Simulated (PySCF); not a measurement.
**Vertical ionisation of several complexes**

Computed with PySCF 2.14.0, BP86, def2-SVP on the ligands and scalar-relativistic core potentials on the metal (def2; Stuttgart 1997 for actinides; CRENBL for Ra), no spin-orbit coupling, vacuum. One electron is taken off at the relaxed geometry; the lower of the one or two spin states computed is given. Charges are Mulliken's.

The compounds:

```csv
compound,state,point group,M–first ligand (Å)
[TlCl2]−,singlet,C2v,2.684
[BiCl4]−,singlet,"D2d, nearly Td",2.633
[ReH5]−,doublet,Cs,1.699
[ReO2(CN)3]−,doublet,C2v,1.735
[OsO3Cl]−,singlet,Cs,1.747
[Tl(OH)2]−,singlet,C2v,2.275
```

Q: Order them by vertical ionisation energy, lowest first.
A. [BiCl4]−
B. [TlCl2]−
C. [ReO2(CN)3]−
D. [Tl(OH)2]−
E. [OsO3Cl]−
F. [ReH5]−

A: F (1.53 eV), D (2.72 eV), E (3.54 eV), B (3.63 eV), A (4.70 eV), C (4.89 eV).

Q: What are the other results?

A: 
```json
{"compound": "[TlCl2]−", "ionisation energy (eV)": "3.63", "−ε(HOMO) (eV)": "0.75", "state after": "doublet", "change of charge on M (e)": "0.43", "spin on M after (e)": "0.22"}
{"compound": "[BiCl4]−", "ionisation energy (eV)": "4.70", "−ε(HOMO) (eV)": "2.12", "state after": "doublet", "change of charge on M (e)": "0.10", "spin on M after (e)": "0.01"}
{"compound": "[ReH5]−", "ionisation energy (eV)": "1.53", "−ε(HOMO) (eV)": "-1.34", "state after": "triplet", "change of charge on M (e)": "0.81", "spin on M after (e)": "2.20"}
{"compound": "[ReO2(CN)3]−", "ionisation energy (eV)": "4.89", "−ε(HOMO) (eV)": "2.08", "state after": "singlet", "change of charge on M (e)": "0.19", "spin on M after (e)": "0.00"}
{"compound": "[OsO3Cl]−", "ionisation energy (eV)": "3.54", "−ε(HOMO) (eV)": "0.32", "state after": "doublet", "change of charge on M (e)": "0.33", "spin on M after (e)": "0.53"}
{"compound": "[Tl(OH)2]−", "ionisation energy (eV)": "2.72", "−ε(HOMO) (eV)": "-0.26", "state after": "doublet", "change of charge on M (e)": "0.59", "spin on M after (e)": "0.38"}
```

One start shape was tried for each compound. Distances are means of the shortest metal–ligand contacts. Open shells may have lower solutions than those found. Where the spin on M lies well between 0 and 1 the hole is shared, which such functionals overdo.

Cost: 19 timed runs behind this (inputs of 3 to 9 atoms) needed 0.7 s to 3.1 min of wall time each (median 7.1 s), on 2 to 4 threads of various Arm Neoverse and Intel Xeon processors. The hosts were shared with other jobs.
